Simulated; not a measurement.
The numbers below are computed, except where a source is named.
Species: Sg3+. Configuration: [Rn] 5f14 6d2 7s1 (not the ground configuration). Code: a radial shooting solver on a logarithmic mesh with Libxc functionals. Model: scalar-relativistic Kohn-Sham, TASK exchange with Perdew-Wang LDA correlation, spin-polarised, spherical densities, finite nucleus; open shells are filled with parallel spins first (spin-orbit coupling, left out, can overturn this in heavy ions); meta-GGA in the generalised Kohn-Sham scheme; Fermi nuclear charge, rms radius 5.97 fm (estimated from 0.836 A^(1/3) + 0.57 fm). Some entries of the table are withheld. Estimate them.

orbital,occ.,eigenvalue (eV),<r> (bohr)
1s up,1,-165927.8,0.01087
1s down,1,-165927.7,0.01087
2s up,1,-32966.55,0.04559
2s down,1,-32966.46,0.04559
2p up,3,-25702.89,0.04467
2p down,3,-25702.80,0.04467
3s up,1,-8734.061,0.1184
3s down,1,-8734.035,0.1184
3p up,3,-6774.639,0.1263
3p down,3,-6774.615,0.1263
3d up,5,-5437.021,0.1160
3d down,5,-5436.966,0.1160
4s up,1,-2441.983,0.2532
4s down,1,-2441.915,0.2532
4p up,3,-1804.222,0.2797
4p down,3,-1804.154,0.2797
4d up,5,-1292.606,0.2887
4d down,5,-1292.523,0.2887
4f up,7,-795.2125,0.2763
4f down,7,-795.1374,0.2763
5s up,1,-619.0544,0.5073
5s down,1,-618.9058,0.5073
5p up,3,-410.2672,0.5809
5p down,3,-410.1477,0.5810
5d up,5,-228.4810,0.6633
5d down,5,-228.3649,0.6632
6s up,1,-125.3029,1.084
6s down,1,-124.8355,1.078
6p up,3,-73.1753,1.362
6p down,3,-71.5122,1.329
5f up,7,-60.9808,(1)
5f down,7,-60.5522,(2)
7s up,1,-32.4614,2.461
6d up,2,-31.6571,1.927

Answer. 
(1) 5f up <r> (bohr): 0.8601
(2) 5f down <r> (bohr): 0.8515

Cost: the run behind this needed 0.48 s on one thread (processor not recorded).
